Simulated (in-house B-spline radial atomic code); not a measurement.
Ionising Fm II (Fm+) with different functionals

Computed with a radial B-spline atomic code at the basis-set limit: four-component Dirac-Coulomb Hamiltonian, Fermi nucleus of rms radius 5.88517 fm, spin-restricted, spherical fractional occupations for the functionals. The ionisation energy is the difference of two self-consistent energies, [Rn] 5f12 7s1 → [Rn] 5f12, without Breit or QED terms; ε is the level of the shell that loses the electron (mean over j).

Hybrids are left out here: with spherical fractional occupations of an open shell their exact exchange keeps a self-interaction that integer-occupation calculations don't have.

```csv
method,rung,ΔSCF (eV),-ε(7s) (eV)
LDA VWN5,LDA,?,?
relativistic LDA,LDA,12.83,9.83
LDA PW92,LDA,12.88,9.88
LDA exchange-only,LDA,11.94,8.93
PBE,GGA,12.62,9.56
PBEsol,GGA,12.53,9.56
BLYP,GGA,12.76,9.64
RPBE,GGA,12.53,9.40
PW91,GGA,?,?
BP86,GGA,12.66,9.75
AM05,GGA,12.49,9.52
OLYP,GGA,12.43,9.16
```

Problem. What does PW91 give?

Solution. ΔSCF 12.67 eV, and -ε(7s) = 9.59 eV.

Problem. What does LDA VWN5 give?

Solution. ΔSCF 12.88 eV, and -ε(7s) = 9.87 eV.

Problem. How do they compare with the NIST value?

Solution. NIST lists 12.4 eV ± 0.4 (semi-empirical, ground level to ground level). Errors run from -0.46 to +0.48 eV; all lie within about twice that uncertainty, so the table can't rank the methods.

Run times: 12 timed runs behind this took 5 to 6.6 s of wall time each (median 5.4 s), on one thread (processor not recorded).
